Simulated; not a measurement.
Rn59+, 27 electrons, occupied as [Ar] 3d9. All-electron calculation, non-relativistic Kohn-Sham, LB94 model potential, spin-polarised, spherical densities, point nucleus; open shells are filled with parallel spins first (spin-orbit coupling, left out, can overturn this in heavy ions); relativity is left out, which matters for an element this heavy. Program: a radial shooting solver on a logarithmic mesh with Libxc functionals.

Normalised radial functions P(r) = r R(r), r in bohr:

r,3s down
0.0005831,0.1445
0.0007237,0.1772
0.0009054,0.2181
0.001124,0.2656
0.001395,0.3218
0.001745,0.3901
0.002165,0.4661
0.002709,0.5549
0.003362,0.6480
0.004173,0.7445
0.005221,0.8405
0.006479,0.9175
0.008042,0.9624
0.01006,0.9515
0.01249,0.8583
0.0155,0.6563
0.01939,0.3117
0.02406,-0.1482
0.0301,-0.7106
0.03736,-1.2312
0.04637,-1.5686
0.05801,-1.5240
0.072,-0.9603
0.08936,0.0870
0.1118,1.3932
0.1387,2.3950
0.1722,2.7295
0.2154,2.2874
0.2674,1.4374
0.3345,0.6320
0.4151,0.1945
0.5152,0.0379

3s down: eigenvalue -6964.7 eV, 2 radial nodes at r = 0.0226, 0.0880 bohr, <r> = 0.180 bohr, 90 % of the charge inside 0.260 bohr.

Cost: the run behind this needed 0.15 s (wall time) on one thread (processor not recorded).
